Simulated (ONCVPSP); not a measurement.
Pseudopotential generation for Cm (Z = 96): ONCV, BLYP, scalar-relativistic.

* Element: Cm (Z = 96)
* Generator: ONCVPSP 4.0.1
* Type: optimised norm-conserving Vanderbilt (ONCV)
* Functional: BLYP
* Relativity: scalar-relativistic
* Frozen core: [Xe] 4f14 5d10
* Valence charge: 18
* Reference configuration: 5f7 6s2 6p6 (charge +3)
* Partial waves: 6s: rc 1.30 bohr, ncon 4, nbas 8, qcut 4.8 1/bohr, 2 projectors, debl 1.5 Ha; 6p: rc 1.65 bohr, ncon 4, nbas 8, qcut 5 1/bohr, 1 projector; d scattering state at 0.03 Ha: rc 1.75 bohr, ncon 4, nbas 8, qcut 5.7 1/bohr, 2 projectors, debl 0.5 Ha; 5f: rc 1.70 bohr, ncon 5, nbas 8, qcut 8.5 1/bohr, 2 projectors, debl 3.2 Ha
* Local potential: polynomial inside 0.90 bohr (lpopt 3, dvloc0 0 Ha)
* Core correction: none

In the s channel the program set the typed energies aside and used -2.937, 0.250 Ha. In the d channel the program set the typed energies aside and used 0.050, 0.550 Ha.

Poles of the logarithmic derivatives, all-electron (AE) and pseudo (PS). s: poles at 2.4 (AE) and 2.3 (PS) Ha. p: poles at 0.8 (AE) and 0.6 (PS) Ha. d: poles at 2.8 (AE) and 2.8 (PS) Ha. f: poles at -0.6 (AE) and -0.6 (PS) Ha. Test radii: s 1.32, p 1.68, d 1.78, f 1.73 bohr.

- Cutoffs needed: 73 Ha and 97 Ha (the cutoffs (Ha) at which the residual kinetic energy of the hardest occupied pseudo-wave falls to 1 and 0.1 mHa per electron)
- Ghost test: ghosts flagged at negative energy: s at -296.5 eV, p at -221.1 eV, f at -655.8 eV; GHOST(+) flagged for d at 14.8 eV; a true bound ghost makes a file unfit for plane-wave use
- Configuration tests: 2 of 4 tests not solved or not reliable

Run time: the ONCVPSP run behind this needed 6.1 s (wall time) on one thread (processor not recorded).
